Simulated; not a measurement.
Calculated with an electronic-structure code (gas phase, PBE0-D4/def2-TZVP geometries, no zero-point term in ΔE). CCSD(T)/CBS adds triple-zeta CCSD(T) − MP2 to the extrapolated MP2 energy (def2 sets, frozen cores). DFT in def2-TZVPP. B3LYP here is the variant with VWN-RPA as its local correlation; programs differ in this. One conformer a species, not always the lowest.

`BCC(F)Cl` + `CB[SiH2]S` → `BS[SiH2]BC` + `CC(F)Cl`  (ligand exchange at a B–C bond)

`BCC(F)Cl`:

Z-matrix (Å, degrees):
```
C
C 1 1.501
B 1 1.557 2 115.2
H 1 1.102 2 109.1 3 117.7
H 1 1.095 2 110.0 3 -128.3
Cl 2 1.785 1 112.2 3 -176.1
F 2 1.365 1 109.6 3 63.9
H 2 1.091 1 113.1 3 -56.4
H 3 1.196 1 121.4 2 15.2
H 3 1.195 1 119.2 2 -168.0
```

`CB[SiH2]S`:

```xyz
11

C     1.679   -0.541   -0.382
B     0.523    0.378   -0.844
Si   -1.236    0.563    0.124
S    -1.182   -0.667    1.884
H     2.673   -0.219   -0.700
H     1.484   -1.479   -0.935
H     1.686   -0.812    0.675
H     0.631    0.983   -1.876
H    -2.373    0.159   -0.753
H    -1.469    1.989    0.496
H    -2.417   -0.355    2.310
```

`BS[SiH2]BC`:

Z-matrix (Å, degrees):
```
Si
S 1 2.180
B 1 2.008 2 100.3
H 1 1.487 2 105.5 3 120.2
H 1 1.487 2 108.4 3 -123.4
B 2 1.772 1 101.0 3 73.7
C 3 1.549 1 124.1 2 -98.7
H 3 1.200 1 116.4 2 79.1
H 6 1.193 2 116.7 1 -179.2
H 6 1.194 2 121.7 1 1.2
H 7 1.091 3 116.3 1 15.9
H 7 1.092 3 114.5 1 146.4
H 7 1.105 3 102.9 1 -99.8
```

`CC(F)Cl`:

```xyz
8

C     0.556   -0.584   -0.047
C    -0.406    0.567   -0.050
F     0.035    1.548    0.787
Cl   -2.026    0.053    0.489
H     0.214   -1.362   -0.729
H     1.537   -0.231   -0.371
H     0.637   -0.999    0.958
H    -0.547    1.009   -1.037
```

```tsv
level	ΔE (kcal/mol)	difference from CCSD(T)/CBS
PBE-D4	-24.0	-1.7
r2SCAN	-23.1	-0.8
B3LYP	-21.9	0.4
HF/def2-TZVPP	-18.9	3.4
MP2/def2-TZVPP	-23.3	-1.0
CCSD/def2-TZVPP	-21.3	1.0
HF/def2-QZVPP	-18.8	3.5
HF/CBS(def2)	-18.8	3.5
MP2/CBS(def2)	-23.2	-0.9
CCSD/CBS(def2)	-21.2	1.1
CCSD(T)/CBS	-22.3	0
```

Largest T1 diagnostic among the species: 0.014.

In def2-TZVPP, CCSD(T) changes the Hartree–Fock value by −3.5 kcal/mol (the triples alone add −1.1 kcal/mol) and MP2 changes it by −4.4 kcal/mol. From PBE to PBE0 (25 % exact exchange), in def2-TZVPP and without D4, ΔE moves by +1.1 kcal/mol.

CCSD(T)/CBS has its own doubt, a few kJ/mol and more with outer-core shells, so smaller differences from it don't rank the levels.

Wall times of runs on species here (8 to 13 atoms): PBE-D4/def2-TZVPP single point (4 runs), 2 to 5.5 s each on 2 to 4 threads; PBE0-D4/def2-TZVPP single point (4 runs), 2.1 to 6.5 s each on 2 to 4 threads; MP2/def2-QZVPP single point (4 runs), 16 to 50 s each on 2 to 4 threads; PBE0-D4/def2-TZVP relaxation (4 runs), 17 s to 2 min each on 2 to 4 threads; PBE0-D4/def2-TZVP vibrational analysis (2 runs), 86 s to 2.7 min each on 2 threads; CCSD(T)/def2-TZVPP single point (4 runs), 43 s to 6 min each on 2 to 4 threads. They ran on various Arm Neoverse processors (where recorded). Some hosts were shared with other jobs. The program was a development build.
